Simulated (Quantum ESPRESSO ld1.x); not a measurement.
Np IV, configuration [Rn] 5f3.5 6d0.5 (fractional occupations, a model configuration). Calculated with ld1.x of Quantum ESPRESSO 7.5: scalar-relativistic Kohn-Sham, PBE, spin-unpolarised, spherical densities, point nucleus.

X-ray form factor f0, the Fourier transform of the density (f0(0) = 90):

sin(theta)/lambda (1/angstrom)  f0 (electrons)
0.05                                    89.038
0.1                                     86.367
0.15                                    82.522
0.2                                     78.115
0.25                                    73.640
0.3                                     69.401
0.4                                     62.028
0.5                                     55.968
0.6                                     50.806
0.8                                     42.347
1                                       35.878
1.25                                    29.669
1.5                                     24.731
2                                       17.904

Run time: the calculation behind this took 1.3 s of wall time on one thread of Intel Xeon at 2.6 GHz. The host was shared with other jobs.
